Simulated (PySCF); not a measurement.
Isomers of C6H14NP, mass 131.086 u with the commonest isotopes. The calculation used PBE0/pcSseg-1 in PySCF (dipole) on a GFN2-xTB geometry, gas phase. One conformer each, none proved a minimum here; rigid rotors.

**Question.** Order these by rotational constant C, largest first.
A. `[CH2:1]=[CH:2][P@@:3]([CH3:4])(=[NH:5])[CH:6]([CH3:7])[CH3:8]` with C1–C2–P3–C4 -122°, C2–P3–C6–C7 54°
B. `[CH3:1]/[CH:2]=[P:3]\[N:4]([CH2:5][CH3:6])[CH2:7][CH3:8]` with C2–P3–N4–C5 -143°, P3–N4–C5–C6 56°, P3–N4–C7–C8 75°
C. `[CH2:1]=[CH:2][P:3]([CH2:4][CH3:5])[N:6]([CH3:7])[CH3:8]` with C1–C2–P3–C4 -141°, C2–P3–C4–C5 175°, C2–P3–N6–C7 -60°
D. `[CH3:1][N:2]([CH3:3])[CH2:4][PH:5][CH:6]1[CH2:7][CH2:8]1` with C1–N2–C4–P5 66°, N2–C4–P5–C6 156°, C4–P5–C6–C7 163°

**Answer.** A (1259 MHz), C (1073 MHz), B (1037 MHz), D (698.7 MHz).

**Question.** Order these by rotational constant A, largest first.
A. `[CH3:1][N:2]([CH3:3])[CH2:4][PH:5][CH:6]1[CH2:7][CH2:8]1` with C1–N2–C4–P5 66°, N2–C4–P5–C6 156°, C4–P5–C6–C7 163°
B. `[CH3:1]/[CH:2]=[P:3]\[N:4]([CH2:5][CH3:6])[CH2:7][CH3:8]` with C2–P3–N4–C5 -143°, P3–N4–C5–C6 56°, P3–N4–C7–C8 75°
C. `[CH2:1]=[CH:2][P@@:3]([CH3:4])(=[NH:5])[CH:6]([CH3:7])[CH3:8]` with C1–C2–P3–C4 -122°, C2–P3–C6–C7 54°

**Answer.** A (4501 MHz), C (1926 MHz), B (1825 MHz).

**Question.** Order these by out-of-plane moment Σ m c² = (Ia + Ib − Ic)/2, largest first.
A. `[CH3:1][N:2]([CH3:3])[CH2:4][PH:5][CH:6]1[CH2:7][CH2:8]1` with C1–N2–C4–P5 66°, N2–C4–P5–C6 156°, C4–P5–C6–C7 163°
B. `[CH3:1]/[CH:2]=[P:3]\[N:4]([CH2:5][CH3:6])[CH2:7][CH3:8]` with C2–P3–N4–C5 -143°, P3–N4–C5–C6 56°, P3–N4–C7–C8 75°
C. `[CH2:1]=[CH:2][P:3]([CH2:4][CH3:5])[N:6]([CH3:7])[CH3:8]` with C1–C2–P3–C4 -141°, C2–P3–C4–C5 175°, C2–P3–N6–C7 -60°
D. `[CH2:1]=[CH:2][P@@:3]([CH3:4])(=[NH:5])[CH:6]([CH3:7])[CH3:8]` with C1–C2–P3–C4 -122°, C2–P3–C6–C7 54°

**Answer.** D (110.76 u·Å²), B (75.33 u·Å²), C (66.31 u·Å²), A (33.82 u·Å²).

```json
{"SMILES": "CN(C)CPC1CC1", "point group": "C1", "Ia (u·Å²)": "112.28", "Ib (u·Å²)": "678.71", "Ic (u·Å²)": "723.34", "κ": "-0.98", "μa (D)": "0.16", "μb (D)": "1.37", "μc (D)": "0.17"}
{"SMILES": "C=C[P@@](C)(=N)C(C)C", "point group": "C1", "Ia (u·Å²)": "262.44", "Ib (u·Å²)": "360.46", "Ic (u·Å²)": "401.38", "κ": "-0.57", "μa (D)": "1.91", "μb (D)": "1.43", "μc (D)": "2.29"}
{"SMILES": "C/C=P\\N(CC)CC", "point group": "C1", "Ia (u·Å²)": "276.87", "Ib (u·Å²)": "361.27", "Ic (u·Å²)": "487.47", "κ": "-0.08", "μa (D)": "0.39", "μb (D)": "0.64", "μc (D)": "1.18"}
{"SMILES": "C=CP(CC)N(C)C", "point group": "C1", "Ia (u·Å²)": "267.14", "Ib (u·Å²)": "336.46", "Ic (u·Å²)": "470.98", "κ": "0.05", "μa (D)": "0.47", "μb (D)": "0.42", "μc (D)": "1.33"}
```

Run times: 4 timed runs behind this (PBE0/pcSseg-1 NMR shielding; inputs of 22 atoms) took 38 s to 1.9 min of wall time each, on one thread of Arm Neoverse V2 or Intel Xeon Platinum 8259CL (where recorded). Some hosts were shared with other jobs, which can slow a run.
